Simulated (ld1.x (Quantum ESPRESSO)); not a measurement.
# tungsten (W) ultrasoft: all-electron and pseudo phase curves

tungsten, ultrasoft, made with ld1.x (Quantum ESPRESSO) 7.5 (PBE, scalar-relativistic). Core [Xe], reference 4f14 5d4 6s2 6p0. Waves: 6s (bound): rcut 2.35, rcutus 2.60 bohr; 6s channel at 1.1 Ry: rcut 2.35, rcutus 2.60 bohr; 6p (bound, empty): rcut 3.35, rcutus 4.30 bohr; 6p channel at -0.18 Ry: rcut 3.35, rcutus 4.30 bohr; 5d (bound): rcut 1.45, rcutus 1.70 bohr; 5d channel at -0.05 Ry: rcut 1.45, rcutus 1.70 bohr; 4f (bound): rcut 0.90, rcutus 1.20 bohr; 4f channel at -0.5 Ry: rcut 0.90, rcutus 1.20 bohr. Local part: all-electron potential smoothed inside 1.25 bohr (lloc = -2). Core correction: Bessel-smoothed model core inside 0.90 bohr. Augmentation charge: built from norm-conserving waves at rcut, not smoothed further.

The phase is arctan(r·u′/u) with u = r·R(r), unwrapped; energies in Ry, scanned from -4 to 5 Ry. A pole is an energy at which the radial function vanishes at the test radius. The pseudo phase is shifted by a multiple of π to meet the all-electron one at the reference energy, and phase errors are pseudo minus all-electron; the curves can meet again beyond the range given. Levels narrower than the energy grid can be missing from the lists of poles. Where the grid stepped over a known ghost or core level, its pole and its step of π were put in at the level’s energy.

**Question.** For each channel, where are the poles, and over which energies does the pseudopotential scatter like the atom?

**Answer.**

```json
{"channel": "s", "radius (bohr)": "4.66", "reference energy (Ry)": "-0.42", "poles, all-electron": "-0.25, 2.02", "poles, pseudo": "-0.25, 2.04", "unbroken range about the reference energy with phases within 0.05 rad": "below 3.3", "phase error 1 Ry above the reference energy (rad)": "-0.002"}
{"channel": "p", "radius (bohr)": "4.66", "reference energy (Ry)": "-0.10", "poles, all-electron": "-3.17, 0.34, 2.81", "poles, pseudo": "0.34, 2.45", "unbroken range about the reference energy with phases within 0.05 rad": "-3.2 to 1.2", "phase error 1 Ry above the reference energy (rad)": "-0.002"}
{"channel": "d", "radius (bohr)": "4.66", "reference energy (Ry)": "-0.33", "poles, all-electron": "-0.29, 1.41, 4.21", "poles, pseudo": "-0.29, 1.41, 4.21", "unbroken range about the reference energy with phases within 0.05 rad": "the whole range", "phase error 1 Ry above the reference energy (rad)": "-0.001"}
{"channel": "f", "radius (bohr)": "4.66", "reference energy (Ry)": "-2.44", "poles, all-electron": "1.34, 3.35", "poles, pseudo": "1.33, 3.13", "unbroken range about the reference energy with phases within 0.05 rad": "below 1.9", "phase error 1 Ry above the reference energy (rad)": "+0.000"}
```

Note: ghost state, extra bound levels that the all-electron valence spectrum of the same l lacks: s at -147.1 eV (p not tested). A true bound ghost makes a file unfit for plane-wave use. Its overlap operator is not positive definite in a basis up to 400 Ry (lowest eigenvalue p -0.15), so the file is unfit for use: the generalised eigenproblem breaks down once the basis is large enough, and its test numbers describe a broken file.

Phases in the f channel:

```
E (Ry)  all-electron  pseudo
 -4.00         1.468   1.468
 -3.76         1.465   1.465
 -3.52         1.462   1.462
 -3.28         1.458   1.458
 -3.04         1.454   1.454
 -2.80         1.450   1.450
 -2.56         1.445   1.445
 -2.32         1.440   1.440
 -2.08         1.433   1.433
 -1.84         1.426   1.426
 -1.60         1.418   1.418
 -1.36         1.407   1.407
 -1.12         1.395   1.395
 -0.88         1.379   1.379
 -0.64         1.359   1.359
 -0.40         1.330   1.330
 -0.16         1.286   1.286
  0.08         1.211   1.211
  0.32         1.045   1.044
  0.56         0.441   0.437
  0.80        -0.974  -0.981
  1.04        -1.397  -1.401
  1.28        -1.545  -1.550
  1.52        -1.642  -1.651
  1.76        -1.750  -1.771
  2.00        -1.980  -2.092
  2.24        -3.303  -3.881
  2.48        -4.372  -4.475
  2.72        -4.561  -4.610
  2.96        -4.639  -4.677
  3.20        -4.687  -4.726
  3.44        -4.725  -4.775
  3.68        -4.761  -4.841
  3.92        -4.803  -4.989
  4.16        -4.864  -6.015
  4.40        -4.988  -7.534
  4.64        -5.490  -7.717
  4.88        -7.246  -7.784
```

The run behind this took 2.3 s of wall time on one thread (processor not recorded).
